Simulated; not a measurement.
Reaction (cleavage of the Si–Sn bond): `[Cl][SnH2][Si](Cl)(Cl)Cl` + CH₃OH → `CO[Si](Cl)(Cl)Cl` + `[Cl][SnH3]`

Isolated molecules relaxed with PBE0-D4/def2-TZVP; ΔE leaves out vibrations. CCSD(T)/CBS is the MP2 limit (def2-TZVPP, def2-QZVPP) plus CCSD(T) − MP2 in def2-TZVPP, frozen cores. This one scheme is used for every species. Functionals use def2-TZVPP. Elements past krypton have def2 core potentials. For Sn outer-core shells are correlated without core-valence functions, which leaves a few kJ/mol of doubt a bond. One conformer a species, not always the lowest.

`[Cl][SnH2][Si](Cl)(Cl)Cl`:

```xyz
8

Cl    1.656    0.871    2.161
Sn    0.270   -0.673    1.095
Si   -0.378    0.473   -1.106
Cl   -1.364    2.217   -0.740
Cl   -1.606   -0.756   -2.185
Cl    1.281    0.874   -2.217
H    -1.058   -0.926    2.129
H     1.200   -2.079    0.863
```

CH₃OH:

Cartesian coordinates in Å:
```
C -0.040 -0.249 0.252
O 0.392 0.968 -0.312
H 0.319 -0.269 1.281
H 0.373 -1.121 -0.270
H -1.133 -0.336 0.271
H 0.089 1.007 -1.221
```

`CO[Si](Cl)(Cl)Cl`:

```xyz
9

C    -0.580    0.437   -1.239
O    -0.672   -0.390   -0.091
Si    0.400   -0.468    1.105
Cl    2.222   -1.044    0.411
Cl   -0.287   -1.817    2.438
Cl    0.620    1.343    2.002
H    -1.460    0.245   -1.852
H     0.318    0.201   -1.817
H    -0.562    1.493   -0.957
```

`[Cl][SnH3]`:

```xyz
5

Cl   -1.003   -1.465    1.212
Sn    0.086    0.126   -0.104
H    -1.017    0.564   -1.321
H     1.471   -0.643   -0.721
H     0.462    1.418    0.935
```

```
             level  ΔE (kJ/mol)
          BHLYP-D4        -95.3
            r2SCAN        -92.4
           r2SCANh        -93.5
CCSD(T)/def2-TZVPP        -96.4
```

Question: What does CCSD(T)/CBS give? (Best estimate.)

Answer: Computed: -87.4 kJ/mol. The listed levels differ from it by -7.9, -5.0, -6.1, -9.0 kJ/mol.

Largest T1 diagnostic among the species: 0.012.

At CCSD(T), def2-SVP lies −6.5 kJ/mol from the extrapolated value and def2-TZVPP −9.0 kJ/mol. Leaving LDA and LC-ωPBE aside and taking each functional with its dispersion term where it has one, the values, not all of them listed here, spread over 35.3 kJ/mol, from B97M-V to PBE-D4. LDA lies −13.0 kJ/mol from PBE without D4.

CCSD(T)/CBS has its own doubt, a few kJ/mol and more with outer-core shells, so smaller differences from it don't rank the levels.

Wall times of runs on species here (5 to 9 atoms): PBE-D4/def2-TZVPP single point (4 runs), 1.1 to 9.5 s each on 2 to 4 threads, plus one NVIDIA H100 GPU for one of the runs; CCSD(T)/def2-SVP single point (4 runs), 0.55 to 9 s each on 2 to 4 threads, plus one NVIDIA H100 GPU for one of the runs; MP2/def2-QZVPP single point (2 runs), 4.4 to 27 s each on 2 to 4 threads; CCSD(T)/def2-QZVPP single point (2 runs), 87 s to 2.9 min each on 2 to 3 threads, plus one NVIDIA H100 GPU for one of the runs. The processor was Arm Neoverse V1 (where recorded). Some hosts and some GPUs were shared, so the times are rough. The program was a development build.
